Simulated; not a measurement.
`[SiH3]O[SiH](Br)O[SiH3]` + `C=C(N)Br` → `C=C(Br)N[SiH3]` + `O[SiH](Br)O[SiH3]`  (ligand exchange at the Si–O bond)

Calculated with an electronic-structure code (gas phase, PBE0-D4/def2-TZVP geometries, no zero-point term in ΔE). CCSD(T)/CBS is the MP2 limit (def2-TZVPP, def2-QZVPP) plus CCSD(T) − MP2 in def2-TZVPP, frozen cores. DFT in def2-TZVPP. B3LYP here is the variant with VWN-RPA as its local correlation; programs differ in this. For Br outer-core shells are correlated without core-valence functions, which leaves a few kJ/mol of doubt a bond. Scalar relativity is left out up to krypton. Each species was taken in one conformer, which may not be the lowest.

`[SiH3]O[SiH](Br)O[SiH3]`:

Cartesian coordinates in Å:
```
Si -1.098 0.326 2.210
O 0.384 0.221 1.500
Si 1.230 -0.496 0.328
Br 0.477 -2.574 0.077
O 1.066 0.283 -1.076
Si 0.165 0.388 -2.449
H -1.378 -0.912 2.975
H -1.067 1.493 3.123
H -2.142 0.522 1.173
H 2.648 -0.539 0.705
H 0.386 -0.813 -3.290
H 0.605 1.604 -3.173
H -1.274 0.498 -2.103
```

`C=C(N)Br`:

Cartesian coordinates in Å:
```
C -0.215 -0.067 1.199
C -0.222 -0.231 -0.119
N 0.354 0.579 -1.071
Br -1.193 -1.663 -0.898
H -0.784 -0.711 1.850
H 0.359 0.740 1.640
H 0.684 0.108 -1.899
H 1.016 1.244 -0.702
```

`C=C(Br)N[SiH3]`:

```xyz
11

C     1.690   -0.187    0.193
C     0.581   -0.664    0.750
Br    0.701   -2.030    2.067
N    -0.711   -0.299    0.466
Si   -1.178    0.735   -0.851
H     1.636    0.618   -0.533
H     2.661   -0.582    0.444
H    -1.407   -0.645    1.105
H    -0.620    2.105   -0.703
H    -2.658    0.778   -0.802
H    -0.693    0.172   -2.136
```

`O[SiH](Br)O[SiH3]`:

Z-matrix (Å, degrees):
```
Si
Br 1 2.228
O 1 1.616 2 107.5
O 1 1.623 2 109.8 3 122.8
H 1 1.468 2 109.6 3 -120.2
Si 3 1.645 1 145.6 2 1.0
H 4 0.959 1 119.3 2 -48.7
H 6 1.484 3 109.9 1 64.7
H 6 1.483 3 110.2 1 -56.2
H 6 1.482 3 107.3 1 -176.0
```

Question: Is it downhill or uphill in electronic energy at CCSD(T)/CBS, and by how much? (An estimate is asked.)

Answer: the program gave: Uphill: ΔE = +0.56 eV.

Question: What do these levels give: PBE-D4, PBE0-D4, ωB97X-V, ωB97M-V, B2PLYP, r2SCAN, PBE0, B3LYP, HF/def2-TZVPP, MP2/def2-TZVPP, HF/CBS(def2), MP2/CBS(def2)? (Best estimate.)

Answer: the program gave: PBE-D4 0.50, PBE0-D4 0.53, ωB97X-V 0.57, ωB97M-V 0.56, B2PLYP 0.58, r2SCAN 0.56, PBE0 0.53, B3LYP 0.59, HF/def2-TZVPP 0.72, MP2/def2-TZVPP 0.54, HF/CBS(def2) 0.74, MP2/CBS(def2) 0.54 eV.

Largest T1 diagnostic among the species: 0.010.

From PBE to PBE0 (25 % exact exchange), in def2-TZVPP and without D4, ΔE moves by +0.04 eV. In def2-TZVPP, CCSD(T) changes the Hartree–Fock value by −0.16 eV (the triples alone add −0.03 eV) and MP2 changes it by −0.18 eV.

Wall times of runs on species here (8 to 13 atoms): PBE-D4/def2-TZVPP single point (4 runs), 1.9 to 3.4 s each on 2 to 4 threads, plus one NVIDIA H100 GPU for one of the runs; wB97X-V/def2-TZVPP single point (4 runs), 4.9 to 12 s each on 2 to 4 threads, plus one NVIDIA H100 GPU for one of the runs; B97M-V/def2-TZVPP single point (2 runs), 7.5 to 13 s each on 2 to 4 threads; MP2/def2-QZVPP single point (4 runs), 5.5 to 38 s each on 2 to 4 threads, plus one NVIDIA H100 GPU for one of the runs; PBE0-D4/def2-TZVP relaxation (4 runs), 41 s to 4.5 min each on 2 to 4 threads, plus one NVIDIA H100 GPU for one of the runs; CCSD(T)/def2-TZVPP single point (4 runs), 6 s to 5.9 min each on 2 to 4 threads, plus one NVIDIA H100 GPU for one of the runs. They ran on various AMD EPYC and Arm Neoverse processors. The hosts and some GPUs were shared, and the program was a development build.
